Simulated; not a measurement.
Values are calculated unless marked as measured or tabulated.
Species: Fm. Configuration: [Rn] 5f12 7s2.

Level of theory: non-relativistic Kohn-Sham, TPSS, spin-polarised, spherical densities, point nucleus; open shells are filled with parallel spins first (spin-orbit coupling, left out, can overturn this in heavy ions); meta-GGA in the generalised Kohn-Sham scheme; relativity is left out, which matters for an element this heavy (a radial shooting solver on a logarithmic mesh with Libxc functionals).

Energy parts (hartree):
part                       energy
total                 -31286.9372
kinetic                31281.1330
electron-nucleus      -74256.2403
Hartree                12187.3131
exchange-correlation    -499.1430

Orbitals (lengths in bohr, moments of r in powers of bohr; r(90%) holds 90 % of the orbital's charge):
\begin{tabular}{lrrrr}
orbital & occ. & eigenvalue (hartree) & <r^2> & r(90%) \\ \hline
1s up & 1 & -4391.819 & 0.0003049 & 0.0268 \\
1s down & 1 & -4391.819 & 0.0003049 & 0.0268 \\
2s up & 1 & -774.4049 & 0.004653 & 0.0964 \\
2s down & 1 & -774.4043 & 0.004653 & 0.0964 \\
2p up & 3 & -751.2062 & 0.003410 & 0.0855 \\
2p down & 3 & -751.2058 & 0.003410 & 0.0855 \\
3s up & 1 & -200.3478 & 0.02767 & 0.227 \\
3s down & 1 & -200.3334 & 0.02767 & 0.227 \\
3p up & 3 & -188.8165 & 0.02515 & 0.219 \\
3p down & 3 & -188.8033 & 0.02515 & 0.219 \\
3d up & 5 & -167.3454 & 0.01888 & 0.196 \\
3d down & 5 & -167.3357 & 0.01887 & 0.196 \\
4s up & 1 & -52.59459 & 0.1206 & 0.465 \\
4s down & 1 & -52.59102 & 0.1206 & 0.465 \\
4p up & 3 & -47.10455 & 0.1200 & 0.467 \\
4p down & 3 & -47.10016 & 0.1200 & 0.467 \\
4d up & 5 & -36.85256 & 0.1167 & 0.469 \\
4d down & 5 & -36.84610 & 0.1167 & 0.469 \\
4f up & 7 & -22.54198 & 0.1044 & 0.459 \\
4f down & 7 & -22.53027 & 0.1044 & 0.459 \\
5s up & 1 & -11.41670 & 0.4900 & 0.932 \\
5s down & 1 & -11.37311 & 0.4895 & 0.931 \\
5p up & 3 & -9.18082 & 0.5273 & 0.972 \\
5p down & 3 & -9.13508 & 0.5267 & 0.972 \\
5d up & 5 & -5.21407 & 0.6342 & 1.08 \\
5d down & 5 & -5.16448 & 0.6338 & 1.08 \\
5f up & 7 & -0.53968 & 1.261 & 1.61 \\
5f down & 5 & -0.49174 & 1.288 & 1.63 \\
6s up & 1 & -1.46839 & 2.585 & 2.17 \\
6s down & 1 & -1.44133 & 2.614 & 2.18 \\
6p up & 3 & -0.86633 & 3.344 & 2.50 \\
6p down & 3 & -0.84592 & 3.394 & 2.52 \\
7s up & 1 & -0.12319 & 24.68 & 6.83 \\
7s down & 1 & -0.12173 & 24.96 & 6.86 \\
\end{tabular}

The highest occupied level is 7s down at -3.312 eV. The density falls to 0.001 e/bohr^3 at r = 5.48 bohr. Spin moment in Bohr magnetons: 2. For comparison, the ionisation energy in NIST's Atomic Spectra Database is 6.5 eV (semi-empirical). In exact Kohn-Sham theory the highest level is minus the ionisation energy, but local and semilocal functionals leave it too shallow, through self-interaction and a potential that decays too fast; potentials with the right tail come closer.

The calculation behind this took 0.36 s on one thread (processor not recorded).
